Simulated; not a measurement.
`C[O][SnH]([SH])[Cl]` + H–F → `C[O][SnH]([F])[Cl]` + H₂S at 700 K and 1 bar (ligand exchange at the Sn–S bond).

Program: an electronic-structure code. Geometries: PBE0-D4/def2-TZVP. ΔE: electronic, gas phase. CCSD(T)/CBS adds triple-zeta CCSD(T) − MP2 to the extrapolated MP2 energy (def2 sets, frozen cores). This one scheme is used for every species. def2 core potentials past Kr. For Sn outer-core shells are correlated without core-valence functions, which leaves a few kJ/mol of doubt a bond. One conformer a species, not always the lowest.

| species | CCSD(T)/CBS energy (Eh) | H − E (kJ/mol) | S (J/(mol·K)) |
| --- | --- | --- | --- |
| `C[O][SnH]([SH])[Cl]` | -1187.88866 | 240.8 | 532.4 |
| H–F | -100.39570 | 45.2 | 198.5 |
| `C[O][SnH]([F])[Cl]` | -889.30712 | 212.7 | 494.1 |
| H₂S | -398.97279 | 64.8 | 236.9 |

H − E and S are ideal-gas, rigid-rotor, harmonic terms from PBE0-D4/def2-TZVP, for one conformer and one mirror image of each species. 1 Eh = 2625.50 kJ/mol, R = 8.31446 J/(mol·K).

Question: By hand: ΔE, ΔH, ΔS and ΔG.

Answer: ΔE = (-889.30712) + (-398.97279) − (-1187.88866) − (-100.39570) = 0.00445 Eh = 11.7 kJ/mol. Δ(H − E) = 212.7 + 64.8 − 240.8 − 45.2 = -8.5, so ΔH = 3.2 kJ/mol. ΔS = 494.1 + 236.9 − 532.4 − 198.5 = 0.1 J/(mol·K). ΔG = 3.2 − 700 × (0.1)/1000 = 3.1 kJ/mol.

Question: By hand: the equilibrium constant, and the temperature at which ΔG would vanish if ΔH and ΔS stayed fixed.

Answer: log₁₀ K = −ΔG/(RT ln 10) = -0.2. ΔG = 0 at ΔH/ΔS = 32000 K, far beyond where these terms or the molecules hold.

The number of gas molecules stays the same, so ΔS is small and ΔH decides. The sign of ΔG lies within the doubt. A doubt of 5 kJ/mol in ΔE shifts log₁₀ K by 0.4 here. Other conformers and mirror images would add mixing entropy, several J/(mol·K) or more a flexible species. Modes under 60 cm⁻¹, often nearly free rotors, make the harmonic entropy too high. These are equilibria of isolated gas molecules and say nothing of rates. Largest T1 diagnostic: 0.014 (customary marks: 0.02 for closed shells, 0.045 for open ones).

Wall times of runs on species here (2 to 10 atoms): PBE0-D4/def2-TZVP relaxation (4 runs), 0.6 to 37 s each; PBE0-D4/def2-TZVP vibrational analysis (4 runs), 1.2 s to 2.4 min each. They ran on 2 to 4 threads (processor not recorded). The program was a development build.
